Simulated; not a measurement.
Final energies of InF in kcal/mol relative to the state "singlet", each level at its own relaxed geometry (unnamed code in def2-TZVP with def2 ECPs; correlated levels with the program's default frozen cores; open shells unrestricted; singlets unrestricted at PBE, unrestricted at r2SCAN, unrestricted at B3LYP (VWN5), unrestricted at PBE0, restricted at CCSD(T)). Multiplicity 5 is not shown (unconverged, doubtful, dissociated or too high). These are local relaxations, not a global search.

The multiplicity alone is fixed; the levels may sit in different spatial states of the open shells.

CCSD(T) started from a stationary point reached with PBE0/def2-TZVP with def2 ECPs, and so inherits that basin.

The structure taken as zero, at frozen-core CCSD(T)/def2-TZVP with def2 ECPs:

```xyz
2

In    -0.5310    -0.4323    -0.7208
F      0.5310     0.4323     0.7208
```
Charge 0, spin multiplicity 1.

```
state          ends at CCSD(T) as   PBE  r2SCAN  B3LYP (VWN5)  PBE0  CCSD(T)
-------  ------------------------  ----  ------  ------------  ----  -------
triplet  bonds of the start (C∞v)  89.0    84.3          91.1  85.6     87.2
singlet  bonds of the start (C∞v)   0.0     0.0           0.0   0.0      0.0
```

Frozen orbitals beyond the core potentials: 5. Spin–orbit coupling is left out, which matters for heavy atoms.
